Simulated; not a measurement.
`BC(F)C[SiH3]` + `[CH3][AlH][OH]` → `[CH3][AlH][O][SiH3]` + `BC(C)F` at 298.15 K and 1 bar (ligand exchange at the Si–C bond).

Program: an electronic-structure code. Geometries: PBE0-D4/def2-TZVP. ΔE: electronic, gas phase. CBS: MP2 limit from def2 TZ/QZ plus the TZ coupled-cluster correction, frozen cores. Each species was taken in one conformer, which may not be the lowest.

```json
{"species": "`BC(F)C[SiH3]`", "CCSD(T)/CBS energy (Eh)": "-494.54718", "H − E (kJ/mol)": "266.6", "S (J/(mol·K))": "352.2"}
{"species": "`[CH3][AlH][OH]`", "CCSD(T)/CBS energy (Eh)": "-358.31021", "H − E (kJ/mol)": "163.6", "S (J/(mol·K))": "305.3"}
{"species": "`[CH3][AlH][O][SiH3]`", "CCSD(T)/CBS energy (Eh)": "-648.63113", "H − E (kJ/mol)": "212.2", "S (J/(mol·K))": "395.6"}
{"species": "`BC(C)F`", "CCSD(T)/CBS energy (Eh)": "-204.26990", "H − E (kJ/mol)": "220.4", "S (J/(mol·K))": "299.5"}
```

H − E and S are ideal-gas, rigid-rotor, harmonic terms from PBE0-D4/def2-TZVP, for one conformer and one mirror image of each species. 1 Eh = 2625.50 kJ/mol, R = 8.31446 J/(mol·K).

Question: By hand: ΔE, ΔH, ΔS and ΔG.

Answer: ΔE = (-648.63113) + (-204.26990) − (-494.54718) − (-358.31021) = -0.04364 Eh = -114.6 kJ/mol. Δ(H − E) = 212.2 + 220.4 − 266.6 − 163.6 = 2.4, so ΔH = -112.2 kJ/mol. ΔS = 395.6 + 299.5 − 352.2 − 305.3 = 37.6 J/(mol·K). ΔG = -112.2 − 298.15 × (37.6)/1000 = -123.4 kJ/mol.

Question: By hand: the equilibrium constant, and the temperature at which ΔG would vanish if ΔH and ΔS stayed fixed.

Answer: log₁₀ K = −ΔG/(RT ln 10) = 21.6. ΔH and −TΔS have one sign here, so there is no such temperature.

ΔH outweighs TΔS. A doubt of 5 kJ/mol in ΔE shifts log₁₀ K by 0.9 here. Other conformers and mirror images would add mixing entropy, several J/(mol·K) or more a flexible species. Modes under 60 cm⁻¹, often nearly free rotors, make the harmonic entropy too high. These are equilibria of isolated gas molecules and say nothing of rates. Largest T1 diagnostic: 0.012 (customary marks: 0.02 for closed shells, 0.045 for open ones).

Wall-clock times of runs on species here (8 to 13 atoms): PBE0-D4/def2-TZVP relaxation (4 runs), 19 to 96 s each; PBE0-D4/def2-TZVP vibrational analysis (4 runs), 98 s to 5.4 min each. They ran on 2 to 4 threads of Arm Neoverse V2 (where recorded). Some hosts were shared with other jobs. The program was a development build.
